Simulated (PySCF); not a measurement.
Relativistic effects on the NMR shieldings of mer-Mo(NH3)3(CO)3, C3H9MoN3O3

Geometry (Å), atoms numbered from 1 in this order:
```xyz
19

Mo   -0.2759    0.0066    0.0017
N    -0.1412   -0.0209    2.2840
H    -0.9056   -0.6150    2.5988
H    -0.3043    0.8973    2.6926
H     0.7086   -0.3946    2.7099
N    -0.1234    0.0204   -2.2790
H    -0.3897    0.9260   -2.6606
H    -0.8115   -0.6477   -2.6204
H     0.7673   -0.2360   -2.7085
N     2.0833   -0.0424    0.0167
H     2.4731   -0.9837    0.0182
H     2.4637    0.4385    0.8316
H     2.4770    0.4405   -0.7908
C    -2.1915    0.0554   -0.0061
O    -3.3641    0.0822   -0.0076
C    -0.4443    2.0031    0.0184
O    -0.6826    3.1419    0.0303
C    -0.5503   -1.9769   -0.0159
O    -0.8514   -3.1012   -0.0288
```

Method: GIAO shieldings at PBE0/pcSseg-1 (x2c-TZVPall-2c with s functions decontracted on Mo), gas phase, Gaussian nuclear model, PBE0-D3(BJ)/def2-SVP geometry; PySCF 2.14 with density-fitted X2C routines.

Equivalent atoms are averaged.

Isotropic shieldings, scalar-relativistic X2C:
```csv
atoms,σ (ppm)
Mo1,-480
O15,-93.1
O17/O19,-76.5
N2/N6,275.5
N10,255.5
C14,-58.7
C16/C18,-37.0
H3/H4/H5/H7/H8/H9,30.47
H11/H12/H13,29.84
```

(1) Give the shieldings of the two-component calculation and the changes.

(2) How much does spin–orbit coupling lower the total energy, and what happens to the HOMO–LUMO gap?

## Answers

(1) 
| atoms | place against the nearest atom past Zn | spin change | σ, full (ppm) |
| --- | --- | --- | --- |
| Mo1 | itself | +432 | -48 |
| O15 | 2 bonds away | +1.4 | -91.7 |
| O17/O19 | 2 bonds away | +0.5 | -76.1 |
| N2/N6 | bonded | +14.0 | 289.5 |
| N10 | bonded | +6.1 | 261.6 |
| C14 | bonded | +5.0 | -53.7 |
| C16/C18 | bonded | +0.5 | -36.5 |
| H3/H4/H5/H7/H8/H9 | 2 bonds away | -0.08 | 30.38 |
| H11/H12/H13 | 2 bonds away | +0.02 | 29.87 |

Spin change: spin–orbit X2C less spin-free X2C; at a heavy nucleus it also holds the spin-dependent field terms, which shield all compounds of the element alike (a few ppm at F already). Among H and C the largest spin change is at C14 (bonded): shielded by 5.0 ppm, so its chemical shift falls against a spin-free estimate.

(2) With screened-nuclear spin–orbit coupling the energy falls by 7.2 eV, nearly all of it in the cores of the heavy atoms; the gap stays at 3.31 eV.

Cost: of two timed runs behind this (inputs of 19 atoms), the shorter took 3.1 min of wall time and the longer 13 min, on one thread of Arm Neoverse V1. The hosts were shared, so the times are rough.
